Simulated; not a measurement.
Reaction (substitution at a C–Zn bond): `[ZnH][C]1=C[SiH2]1` + `[NH2][GeH3]` → `[GeH3][NH]C1=C[SiH2]1` + `[ZnH2]`

Computed with an electronic-structure code on PBE0-D4/def2-TZVP structures; ΔE is electronic, products minus reactants. CBS: MP2 limit from def2 TZ/QZ plus the TZ coupled-cluster correction, frozen cores. DFT in def2-TZVPP. For Ge outer-core shells are correlated without core-valence functions, which leaves a few kJ/mol of doubt a bond. Scalar relativity is left out up to krypton. Each species was taken in one conformer, which may not be the lowest.

CCSD(T)/CBS gives +37.5 kJ/mol.

Q: Another level gave +23.3 kJ/mol. Which?
A. PBE-D4/def2-TZVPP
B. PBE/def2-TZVPP
C. CCSD/def2-TZVPP
D. HF/def2-TZVPP

A: B. PBE 23.3, HF/def2-TZVPP 27.7, CCSD/def2-TZVPP 35.1, PBE-D4 18.3 kJ/mol.

Largest T1 diagnostic among the species: 0.016.

In def2-TZVPP, CCSD(T) changes the Hartree–Fock value by +8.1 kJ/mol (the triples alone add +0.6 kJ/mol) and MP2 changes it by +10.1 kJ/mol. The D4 term adds −7.7 kJ/mol with B3LYP and −4.4 kJ/mol with PBE0; it sums over pairs of atoms, weighted by their polarisabilities, and B3LYP, whose exchange is more repulsive, gets the larger term.

B3LYP here is the variant with VWN-RPA as its local correlation; programs differ in this.

CCSD(T)/CBS has its own doubt, a few kJ/mol and more with outer-core shells, so smaller differences from it don't rank the levels.

Wall-clock times of runs on species here (3 to 12 atoms): PBE-D4/def2-TZVPP single point (4 runs), 0.85 to 3.6 s each; CCSD(T)/def2-TZVPP single point (2 runs), 19 s to 4.4 min each. They ran on 2 to 4 threads of Arm Neoverse V1 or Intel Xeon Platinum 8488C (where recorded). Some hosts were shared with other jobs. The program was a development build.
